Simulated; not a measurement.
The geometry has C3v symmetry (within 0.05 Å) and had no frequency check at the DFT level, so a distortion to lower symmetry isn't ruled out.

Species: Al13As13H30 nanodot (charge 0, multiplicity 1).

Level of theory: the program with PBE0-D3(BJ)/def2-SVP // PBE-D3(BJ)/def2-SVP.

Input:
```yaml
crystal:
  periodic: [false, false, false]
  atoms:
    - { symbol: Al, position_ang: [-0.639485, -0.537572, -0.796125] }
    - { symbol: As, position_ang: [0.704342, 0.592121, 0.885895] }
    - { symbol: As, position_ang: [-2.264938, -2.022849, 0.343593] }
    - { symbol: As, position_ang: [-1.831966, 1.169628, -2.140239] }
    - { symbol: Al, position_ang: [-0.741906, 1.95464, 2.387428] }
    - { symbol: As, position_ang: [0.86143, -1.866613, -2.25366] }
    - { symbol: Al, position_ang: [1.938923, -1.065775, 2.274901] }
    - { symbol: Al, position_ang: [2.366009, 2.105607, -0.187912] }
    - { symbol: Al, position_ang: [-3.873606, -0.845116, 1.8503] }
    - { symbol: Al, position_ang: [-3.404249, 2.612068, -0.841666] }
    - { symbol: As, position_ang: [-2.337468, 0.31577, 3.384187] }
    - { symbol: As, position_ang: [-1.901072, 3.556518, 0.864384] }
    - { symbol: Al, position_ang: [-1.232869, -3.820041, 1.740114] }
    - { symbol: Al, position_ang: [-0.3499, 2.761343, -3.368445] }
    - { symbol: As, position_ang: [0.159132, -2.496635, 3.280042] }
    - { symbol: As, position_ang: [0.992354, 3.698933, -1.529766] }
    - { symbol: Al, position_ang: [2.153202, -3.650449, -1.075237] }
    - { symbol: Al, position_ang: [2.571836, -0.53327, -3.492285] }
    - { symbol: As, position_ang: [3.332891, -2.342089, 0.644683] }
    - { symbol: As, position_ang: [3.731449, 0.610309, -1.645886] }
    - { symbol: As, position_ang: [-4.834529, 0.945897, 0.375537] }
    - { symbol: Al, position_ang: [-1.322405, -1.359062, 4.998231] }
    - { symbol: Al, position_ang: [-0.409292, 5.327721, -0.17691] }
    - { symbol: As, position_ang: [0.374258, -4.923391, 0.1573] }
    - { symbol: As, position_ang: [1.217743, 1.253453, -4.623286] }
    - { symbol: Al, position_ang: [5.230265, -1.029723, -0.415996] }
    - { symbol: H, position_ang: [-3.09293, -2.717572, -0.735891] }
    - { symbol: H, position_ang: [-2.665368, 0.437553, -3.190459] }
    - { symbol: H, position_ang: [0.084113, 2.723007, 3.517063] }
    - { symbol: H, position_ang: [-0.003999, -2.563877, -3.301671] }
    - { symbol: H, position_ang: [2.84156, -0.38362, 3.40128] }
    - { symbol: H, position_ang: [3.278887, 2.875478, 0.871306] }
    - { symbol: H, position_ang: [-5.018753, -1.789984, 2.435341] }
    - { symbol: H, position_ang: [-4.287886, 3.583686, -1.748654] }
    - { symbol: H, position_ang: [-3.292942, 1.155271, 4.232819] }
    - { symbol: H, position_ang: [-2.868284, 4.328245, 1.762416] }
    - { symbol: H, position_ang: [-2.285428, -4.868997, 2.321639] }
    - { symbol: H, position_ang: [-1.135248, 3.737492, -4.357264] }
    - { symbol: H, position_ang: [0.909356, -3.579005, 4.056901] }
    - { symbol: H, position_ang: [2.006433, 4.567154, -2.275786] }
    - { symbol: H, position_ang: [2.977695, -4.603798, -2.054367] }
    - { symbol: H, position_ang: [3.409322, -1.385934, -4.550161] }
    - { symbol: H, position_ang: [4.015737, -3.430391, 1.473464] }
    - { symbol: H, position_ang: [4.685862, 1.545579, -2.3896] }
    - { symbol: H, position_ang: [-5.820838, 0.316705, -0.605106] }
    - { symbol: H, position_ang: [-5.855219, 1.725307, 1.198885] }
    - { symbol: H, position_ang: [-0.402112, -0.582903, 6.052786] }
    - { symbol: H, position_ang: [-2.474073, -2.398682, 5.410236] }
    - { symbol: H, position_ang: [0.504901, 5.975479, 0.968047] }
    - { symbol: H, position_ang: [-1.298432, 6.183568, -1.202826] }
    - { symbol: H, position_ang: [-0.404269, -5.786852, -0.832034] }
    - { symbol: H, position_ang: [1.055972, -6.062488, 0.908986] }
    - { symbol: H, position_ang: [0.498101, 0.660786, -5.831713] }
    - { symbol: H, position_ang: [2.18747, 2.142397, -5.395128] }
    - { symbol: H, position_ang: [6.027214, -0.245216, 0.731407] }
    - { symbol: H, position_ang: [5.93331, -1.969508, -1.510803] }
basis:
  gaussian: { orbitals: def2-svp }
hamiltonian:
  xc: pbe0
  dispersion: d3bj
output:
  orbitals: { seedname: orb }
  forces: true
scf:
  lower_state_search: light
magnetization:
  spin_polarized: false
```

Output:

```
Functional definition: PBE0
7716 factors; integrals over basis functions are off by at most 1.2e-3 eV
mean field evaluation 1: about -876945.0283 eV, gradient 3.8e1 eV
mean field evaluation 2: about -876945.7523 eV, gradient 3.3e1 eV
mean field evaluation 4: about -876949.1489 eV, gradient 2.8e0 eV
mean field evaluation 8: about -876949.5082 eV, gradient 3.1e-1 eV
mean field evaluation 16: about -876949.5086 eV, gradient 3.1e-4 eV
mean field -876949.50861097 eV, -32227.3000237269 hartree, gradient 3.1e-5 eV, S^2 0.000000; 0 other end points of the search recorded, 0 dependent functions left out
reference -876949.50869638 eV, -32227.3000268658 hartree; 314, 314 occupied and 486, 486 virtual orbitals, 7716 factors
Total energy: -876953.99652604 eV, -32227.4649515636 hartree
Atom 0 at    -0.639485    -0.537572    -0.796125 Å, force     0.035251     0.028052     0.040607 eV/Å
Atom 1 at     0.704342     0.592121     0.885895 Å, force    -0.027330    -0.022889    -0.033293 eV/Å
Atom 2 at    -2.264938    -2.022849     0.343593 Å, force    -0.094544    -0.077811    -0.134334 eV/Å
Atom 3 at    -1.831966     1.169628    -2.140239 Å, force    -0.101558    -0.090881    -0.126622 eV/Å
Atom 4 at    -0.741906     1.954640     2.387428 Å, force     0.052702    -0.000866     0.001062 eV/Å
Atom 5 at     0.861430    -1.866613    -2.253660 Å, force    -0.108409    -0.084574    -0.125200 eV/Å
Atom 6 at     1.938923    -1.065775     2.274901 Å, force     0.003819     0.051848     0.004084 eV/Å
Atom 7 at     2.366009     2.105607    -0.187912 Å, force    -0.008751    -0.009454     0.051018 eV/Å
Atom 8 at    -3.873606    -0.845116     1.850300 Å, force     0.033955    -0.010562    -0.002984 eV/Å
Atom 9 at    -3.404249     2.612068    -0.841666 Å, force     0.030897    -0.000718    -0.001148 eV/Å
Atom 10 at    -2.337468     0.315770     3.384187 Å, force    -0.162973     0.108591     0.079737 eV/Å
Atom 11 at    -1.901072     3.556518     0.864384 Å, force    -0.162312     0.077031     0.100900 eV/Å
Atom 12 at    -1.232869    -3.820041     1.740114 Å, force    -0.005966     0.035548    -0.000337 eV/Å
Atom 13 at    -0.349900     2.761343    -3.368445 Å, force    -0.003420    -0.001972     0.026877 eV/Å
Atom 14 at     0.159132    -2.496635     3.280042 Å, force     0.091757    -0.177712     0.065625 eV/Å
Atom 15 at     0.992354     3.698933    -1.529766 Å, force     0.124813     0.095838    -0.139026 eV/Å
Atom 16 at     2.153202    -3.650449    -1.075237 Å, force     0.000133     0.029823     0.000531 eV/Å
Atom 17 at     2.571836    -0.533270    -3.492285 Å, force     0.000377    -0.003619     0.026445 eV/Å
Atom 18 at     3.332891    -2.342089     0.644683 Å, force     0.064307    -0.172647     0.091236 eV/Å
Atom 19 at     3.731449     0.610309    -1.645886 Å, force     0.103290     0.119253    -0.138158 eV/Å
Atom 20 at    -4.834529     0.945897     0.375537 Å, force    -0.304112     0.026357    -0.018766 eV/Å
Atom 21 at    -1.322405    -1.359062     4.998231 Å, force     0.012336     0.006703    -0.011449 eV/Å
Atom 22 at    -0.409292     5.327721    -0.176910 Å, force     0.022514    -0.018628     0.023151 eV/Å
Atom 23 at     0.374258    -4.923391     0.157300 Å, force    -0.009140    -0.306178    -0.032517 eV/Å
Atom 24 at     1.217743     1.253453    -4.623286 Å, force     0.039339     0.047440    -0.291889 eV/Å
Atom 25 at     5.230265    -1.029723    -0.415996 Å, force    -0.012637     0.028551     0.023321 eV/Å
Atom 26 at    -3.092930    -2.717572    -0.735891 Å, force     0.145532     0.122021     0.185404 eV/Å
Atom 27 at    -2.665368     0.437553    -3.190459 Å, force     0.146270     0.123814     0.184172 eV/Å
Atom 28 at     0.084113     2.723007     3.517063 Å, force    -0.083814    -0.067660    -0.099887 eV/Å
Atom 29 at    -0.003999    -2.563877    -3.301671 Å, force     0.147651     0.122942     0.183959 eV/Å
Atom 30 at     2.841560    -0.383620     3.401280 Å, force    -0.080032    -0.071346    -0.100676 eV/Å
Atom 31 at     3.278887     2.875478     0.871306 Å, force    -0.077591    -0.065185    -0.101814 eV/Å
Atom 32 at    -5.018753    -1.789984     2.435341 Å, force     0.102622     0.088569    -0.053429 eV/Å
Atom 33 at    -4.287886     3.583686    -1.748654 Å, force     0.080664    -0.091521     0.086336 eV/Å
Atom 34 at    -3.292942     1.155271     4.232819 Å, force     0.165887    -0.141473    -0.144660 eV/Å
Atom 35 at    -2.868284     4.328245     1.762416 Å, force     0.166663    -0.129860    -0.149694 eV/Å
Atom 36 at    -2.285428    -4.868997     2.321639 Å, force     0.097685     0.093528    -0.053491 eV/Å
Atom 37 at    -1.135248     3.737492    -4.357264 Å, force     0.075035    -0.092133     0.089404 eV/Å
Atom 38 at     0.909356    -3.579005     4.056901 Å, force    -0.126532     0.187487    -0.131908 eV/Å
Atom 39 at     2.006433     4.567154    -2.275786 Å, force    -0.174644    -0.149408     0.133341 eV/Å
Atom 40 at     2.977695    -4.603798    -2.054367 Å, force    -0.077367     0.086944     0.093214 eV/Å
Atom 41 at     3.409322    -1.385934    -4.550161 Å, force    -0.079402     0.081423     0.096594 eV/Å
Atom 42 at     4.015737    -3.430391     1.473464 Å, force    -0.114538     0.186791    -0.138223 eV/Å
Atom 43 at     4.685862     1.545579    -2.389600 Å, force    -0.163378    -0.162137     0.133190 eV/Å
Atom 44 at    -5.820838     0.316705    -0.605106 Å, force     0.196398     0.101303     0.166020 eV/Å
Atom 45 at    -5.855219     1.725307     1.198885 Å, force     0.196263    -0.128594    -0.129918 eV/Å
Atom 46 at    -0.402112    -0.582903     6.052786 Å, force    -0.078788    -0.064520    -0.083309 eV/Å
Atom 47 at    -2.474073    -2.398682     5.410236 Å, force     0.095752     0.088759    -0.035682 eV/Å
Atom 48 at     0.504901     5.975479     0.968047 Å, force    -0.087113    -0.054218    -0.108716 eV/Å
Atom 49 at    -1.298432     6.183568    -1.202826 Å, force     0.072382    -0.076095     0.084441 eV/Å
Atom 50 at    -0.404269    -5.786852    -0.832034 Å, force     0.129962     0.176287     0.169290 eV/Å
Atom 51 at     1.055972    -6.062488     0.908986 Å, force    -0.108963     0.215926    -0.117219 eV/Å
Atom 52 at     0.498101     0.660786    -5.831713 Å, force     0.112284     0.091077     0.230207 eV/Å
Atom 53 at     2.187470     2.142397    -5.395128 Å, force    -0.158080    -0.146070     0.151391 eV/Å
Atom 54 at     6.027214    -0.245216     0.731407 Å, force    -0.070185    -0.079392    -0.110302 eV/Å
Atom 55 at     5.933310    -1.969508    -1.510803 Å, force    -0.064965     0.076219     0.093095 eV/Å
Dipole moment:    -1.154945    -0.970314    -1.449883 e Å
```
